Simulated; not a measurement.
Consider the formal exchange of groups at a Mg–O bond: `C[O][Mg][Cl]` + `CC(O)S` → `[OH][Mg][Cl]` + `COC(C)S`.

Gas-phase electronic energies from the program, PBE0-D4/def2-TZVP geometries. CCSD(T)/CBS is the MP2 limit (def2-TZVPP, def2-QZVPP) plus CCSD(T) − MP2 in def2-TZVPP, frozen cores. For Mg outer-core shells are correlated without core-valence functions, which leaves a few kJ/mol of doubt a bond. One conformer a species, not always the lowest.

`C[O][Mg][Cl]`:

```xyz
7

C    -0.064    0.205   -1.209
O     0.005   -0.023    0.149
Mg    0.098   -0.317    1.870
Cl    0.214   -0.682    4.012
H    -0.987   -0.204   -1.642
H    -0.044    1.279   -1.440
H     0.778   -0.258   -1.741
```

`CC(O)S`:

```xyz
10

C    -0.964    0.268    0.057
C     0.398   -0.201   -0.411
O     0.860   -1.300    0.341
S     1.647    1.101   -0.356
H    -1.310    1.115   -0.536
H    -1.698   -0.540   -0.040
H    -0.921    0.567    1.106
H     0.356   -0.454   -1.480
H     0.153   -1.953    0.375
H     1.479    1.398    0.944
```

`[OH][Mg][Cl]`:

Cartesian coordinates in Å:
```
O -0.116 0.551 -1.046
Mg 0.103 -0.271 0.483
Cl 0.426 -1.304 2.372
H -0.413 1.024 -1.809
```

`COC(C)S`:

Z-matrix (Å, degrees):
```
C
O 1 1.406
H 1 1.095 2 111.2
H 1 1.098 2 111.1 3 -121.4
H 1 1.089 2 107.0 3 119.6
C 2 1.392 1 114.5 3 62.2
S 6 1.836 2 113.7 1 -67.4
C 6 1.509 2 107.8 1 167.8
H 6 1.101 2 110.3 1 47.1
H 7 1.343 6 95.5 2 -69.9
H 8 1.092 6 110.1 2 61.1
H 8 1.089 6 110.6 2 -178.6
H 8 1.092 6 109.7 2 -57.9
```

| level | ΔE (kJ/mol) |
| --- | --- |
| CCSD/def2-SVP | -24.0 |
| MP2/CBS(def2) | -34.9 |

Question: What does CCSD(T)/CBS give? (Best estimate.)

Answer: the program gave: -31.4 kJ/mol. The listed levels differ from it by 7.4, -3.5 kJ/mol.

Largest T1 diagnostic among the species: 0.011.

Leaving LDA and LC-ωPBE aside and taking each functional with its dispersion term where it has one, the values, not all of them listed here, spread over 3.5 kJ/mol, from r2SCAN-D4 to B2PLYP. LDA lies −6.4 kJ/mol from PBE without D4. In def2-TZVPP, CCSD(T) changes the Hartree–Fock value by −9.6 kJ/mol (the triples alone add −2.2 kJ/mol) and MP2 changes it by −13.1 kJ/mol. The D4 term adds −4.9 kJ/mol with B3LYP and −2.8 kJ/mol with PBE0; it sums over pairs of atoms, weighted by their polarisabilities, and B3LYP, whose exchange is more repulsive, gets the larger term.

B3LYP here is the variant with VWN-RPA as its local correlation; programs differ in this.

CCSD(T)/CBS has its own doubt, a few kJ/mol and more with outer-core shells, so smaller differences from it don't rank the levels.

Wall-clock times of runs on species here (4 to 13 atoms): LC-wPBE/def2-TZVPP single point (4 runs), 0.75 to 2.5 s each on 2 to 4 threads; CCSD(T)/def2-SVP single point (4 runs), 0.4 to 6.5 s each on 2 to 4 threads; r2SCAN-D4/def2-TZVPP single point (4 runs), 1.2 to 5.5 s each on 2 to 4 threads; MP2/def2-QZVPP single point (3 runs), 4.8 to 32 s each on 2 to 4 threads; CCSD(T)/def2-QZVPP single point, 20 s on 4 threads; PBE0-D4/def2-TZVP vibrational analysis (4 runs), 8.5 s to 2.5 min each on 2 to 4 threads. They ran on various Arm Neoverse and Intel Xeon processors (where recorded). Some hosts were shared, so the times are rough. The program was a development build.
